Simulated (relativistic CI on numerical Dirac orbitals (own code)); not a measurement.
Calculated at this level of theory: Dirac-Coulomb-Breit CI, KLI orbitals optimised for each configuration, QED by a radiative potential, unscaled Slater integrals (own radial code, finite nucleus).

The strongest absorption lines from the ground level of an ion, among the configurations computed and to levels below about 347 eV (vacuum wavelength in Å, gf): 52.040 (2), 73.198 (1.3), 73.802 (4.6), 73.918 (6.7), 73.926 (3.2), 96.307 (1.2), 104.13 (5), 106.18 (2.5).

Q: Which ion is it?
A. Pa XXIII
B. Ac XXIII
C. Pa XXVII
D. Pa XXV

A: D. Pa XXV has 67 electrons and the ground level 4f14 5s2 5p5 2P°_3/2; the strongest line goes to 4f14 5s2 5p4 5d 2D_5/2. The pattern of lines fixes the number of electrons, and along that sequence the line energies rise steadily with the charge (about as its square where n changes within one kind of shell, about linearly where n is kept but much faster in heavy ions where fine structure, which grows about as Z⁴, sets the gap, and irregularly where shells cross), which fixes Z. Configurations outside the model, such as inner-shell arrays, can give stronger lines. At this charge energies of transitions that change n are usually good to better than 1 %, and those within a shell (Δn = 0) to a few per cent.

LS names give the leading component of a level, which can be under half, so a name can repeat, a term be missing and a line seem to break the LS rules.

The calculation behind this took 1.7 s (wall time) on one thread of Intel Xeon 6975P-C (Granite Rapids). The host was shared, so the time is rough.
